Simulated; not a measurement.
The structure below was handed to an optimiser as a first guess. CuCl2 (intended: SMILES [Cl][Cu][Cl]), bond Cu1-Cl3 stretched by 0.9 A.

```xyz
3

Cu     0.2145     0.0527    -0.2029
Cl     1.6696     0.4103    -1.5798
Cl    -1.8842    -0.4630     1.7826
```
Charge 0, spin multiplicity 2.

**Question.** Describe the outcome of relaxing it with PBE/def2-TZVP, unrestricted as run.

**Answer.** After 6 energy evaluations the energy has fallen by 145.1 kJ/mol and the intended bonds are there. Against the start: Newly counted as bonds: Cu1–Cl3 (2.93 → 2.08 Å). The end point (D∞h): minimum.

Final geometry:
```xyz
3

Cu     0.0000     0.0000     0.0000
Cl     1.4840     0.3647    -1.4041
Cl    -1.4841    -0.3647     1.4041
```

At the end point <S²> = 0.75. This linear structure has bending modes that are not degenerate, as happens for one component of a Π or Δ state; one real determinant describes such a state only in part. The multiplicity was held at 2; other spin states were not compared, and one may lie lower. Bonds are judged by distance (1.2 times the sum of covalent radii, 1.32 for bridging hydrogen, 1.5 where pieces are held stiffly; atoms across a flat four-ring of two O, N, S or halogen bridges, and doubly bridged s-block atoms, are not joined).
